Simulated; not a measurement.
Results of a calculation; reference values are marked as such.
Charge is removed step by step from the 3s down level of neutral livermorium, starting from [Ne] 3s(up 1, down 1) 3p6 3d10 4s2 4p6 4d10 4f14 5s2 5p6 5d10 5f14 6s2 6p6 6d10 7s2 7p4. Level of theory: scalar-relativistic Kohn-Sham, PBE, spin-polarised, spherical densities, point nucleus; open shells are filled with parallel spins first (spin-orbit coupling, left out, can overturn this in heavy ions) (a radial shooting solver on a logarithmic mesh with Libxc functionals).

\begin{tabular}{lrrr}
removed (e) & E - E(0) (eV) & eigenvalue (eV) & E minus straight line (eV) \\ \hline
0 & 0.000 & -12044.7 & 0.000 \\
0.1 & 1201.7 & -12058.4 & -6.240 \\
0.2 & 2404.8 & -12072.1 & -11.100 \\
0.3 & 3609.2 & -12085.9 & -14.577 \\
0.4 & 4815.1 & -12099.7 & -16.668 \\
0.5 & 6022.3 & -12113.5 & -17.372 \\
0.6 & 7230.9 & -12127.3 & -16.686 \\
0.7 & 8440.9 & -12141.1 & -14.607 \\
0.8 & 9652.4 & -12155.0 & -11.135 \\
0.9 & 10865.2 & -12168.9 & -6.267 \\
1 & 12079.4 & -12182.8 & 0.000 \\
\end{tabular}

Removing the whole electron costs 12079.4 eV by Delta-SCF, against 12044.7 eV from minus the eigenvalue at the starting occupation. Slater's transition state (half an electron removed) gives 12113.5 eV. Integrating minus the eigenvalue over the occupation (Janak's theorem) gives 12113.5 eV. In this scalar-relativistic scheme the density is built from large components alone, so the theorem holds only approximately. The mean slope of the eigenvalue, de/dn, is 138 eV per electron.

Timing: 11 timed runs behind this took 0.43 to 0.45 s of wall time each (median 0.44 s), on one thread (processor not recorded).
